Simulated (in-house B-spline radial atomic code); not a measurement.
The outermost shell (largest non-relativistic mean radius) with and without relativity; Dirac values are averaged over j. Computed with an all-electron radial atomic-structure program (B-spline basis): non-relativistic Hartree-Fock and Dirac-Hartree-Fock, averages of the configuration (point nuclei without relativity, finite nuclei with it).

For ions that NIST doesn't list, the configuration is carried over from the isoelectronic series.

| ion | configuration | outermost shell | radius non-relativistic (bohr) | radius Dirac (bohr) | radius change (%) | level non-relativistic (eV) | level Dirac (eV) | spin-orbit splitting (eV) |
| --- | --- | --- | --- | --- | --- | --- | --- | --- |
| Li+ | 1s2 | 1s | 0.57237 | 0.57229 | -0.013367 | -75.984 | -75.991 | - |
| Ne+ | [He] 2s2 2p5 | 2p | 0.87588 | 0.87567 | -0.024809 | -43.718 | -43.703 | 0.1277 |
| Cr+ | [Ar] 3d5 | ? | ? | ? | ? | ? | ? | ? |
| Ru+ | [Kr] 4d7 | 4d | 1.6015 | 1.6186 | 1.0722 | -18.130 | -17.804 | 0.35495 |
| Dy+ | [Xe] 4f10 6s1 | 6s | 4.1806 | 3.9403 | -5.7462 | -10.177 | -10.807 | - |
| Pt+ | [Xe] 4f14 5d9 | ? | ? | ? | ? | ? | ? | ? |
| Rf+ | [Rn] 5f14 6d1 7s2 | 7s | 3.8024 | 3.1536 | -17.063 | -11.582 | -14.349 | - |
| Sg+ | [Rn] 5f14 6d3 7s2 | 7s | 3.5783 | 2.8863 | -19.339 | -12.412 | -16.24 | - |
| Fl+ | [Rn] 5f14 6d10 7s2 7p1 | 7p | 3.4295 | 3.1717 | -7.5182 | -12.317 | -13.181 | 5.2775 |

Q: Fill in the row of Cr+.

A: outermost shell: 3d; radius non-relativistic (bohr): 1.3588; radius Dirac (bohr): 1.3667; radius change (%): 0.58199; level non-relativistic (eV): -16.139; level Dirac (eV): -16.018; spin-orbit splitting (eV): 0.0815.

Q: Fill in the row of Pt+.

A: outermost shell: 5d; radius non-relativistic (bohr): 1.5914; radius Dirac (bohr): 1.6224; radius change (%): 1.9511; level non-relativistic (eV): -20.405; level Dirac (eV): -19.522; spin-orbit splitting (eV): 1.5028.

Timing: 18 timed runs behind this needed 0.02 to 3.6 s of wall time each (median 0.22 s), on one thread (processor not recorded).
